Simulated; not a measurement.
```yaml
crystal:
  periodic: [false, false, false]
  atoms:
    - {symbol: C, position_ang: [-2.831503, 0.695931, 2.075133]}
    - {symbol: C, position_ang: [-1.294043, -1.182622, 1.442970]}
    - {symbol: Ge, position_ang: [1.870415, -0.555507, -0.236863]}
    - {symbol: O, position_ang: [2.074836, 2.800394, -0.360579]}
    - {symbol: S, position_ang: [1.964851, -2.154538, -4.124812]}
    - {symbol: H, position_ang: [-4.627595, 0.349041, 3.007484]}
    - {symbol: H, position_ang: [-2.348356, 2.651517, 1.689429]}
    - {symbol: H, position_ang: [-1.814164, -3.128530, 1.843190]}
    - {symbol: H, position_ang: [4.215713, -1.688721, 1.057001]}
    - {symbol: H, position_ang: [3.245059, 3.359296, -1.628954]}
    - {symbol: H, position_ang: [-0.331816, -1.253978, -4.724882]}
basis:
  gaussian: {orbitals: cc-pVTZ-DK}
hamiltonian: {xc: {name: revPBE}, dispersion: d4}
```

```sh
$ dft run in.yaml --threads 4 --pin off --events-out ev --progress --plain --max-ram 10444MiB
```

Output, abridged:

```
Functional definition: revPBE
1500 factors; their error is unknown
mean field evaluation 1: about -72129.5334 eV, gradient 9.5e1 eV
mean field evaluation 2: about -71055.7117 eV, gradient 2.7e2 eV
mean field evaluation 4: about -71590.1809 eV, gradient 2.5e2 eV
mean field evaluation 8: about -72159.1674 eV, gradient 6.3e0 eV
mean field evaluation 16: about -72159.6637 eV, gradient 3.0e-3 eV
mean field -72159.66455003 eV, -2651.8187606363 hartree, gradient 7.9e-6 eV, S^2 0.000000; 15 other end points of the search recorded, 0 dependent functions left out
reference -72159.66463842 eV, -2651.8187638844 hartree; 37, 37 occupied and 214, 214 virtual orbitals, 1500 factors
Total energy: -72160.09925048 eV, -2651.8347355829 hartree
Relativity: scalar
```

**Question.** Something in this input is off. What?

**Answer.** The coordinates are in bohr but typed as ångström. The calculation finished and met its thresholds. The result belongs to that input, not to the molecule as meant.
